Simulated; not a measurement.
Task: Bk85+, configuration [Ne] 3s2 (the NIST ground configuration). Calculated with a radial shooting solver on a logarithmic mesh with Libxc functionals: scalar-relativistic Kohn-Sham, PBE, spin-unpolarised, spherical densities, point nucleus. Some entries of the table are withheld. Estimate them.

| orbital | occ. | eigenvalue (hartree) | <r^2> (bohr^2) |
|---|---|---|---|
| 1s | 2 | (1) | (2) |
| 2s | 2 | -1237.188 | (3) |
| 2p | 6 | (4) | (5) |
| 3s | 2 | -503.8818 | (6) |

Result: 
(1) 1s eigenvalue (hartree): -5189.062
(2) 1s <r^2> (bohr^2): 0.0002234
(3) 2s <r^2> (bohr^2): 0.003243
(4) 2p eigenvalue (hartree): -1064.590
(5) 2p <r^2> (bohr^2): 0.002964
(6) 3s <r^2> (bohr^2): 0.01847

Cost: the calculation behind this needed 0.05 s on one thread (processor not recorded).
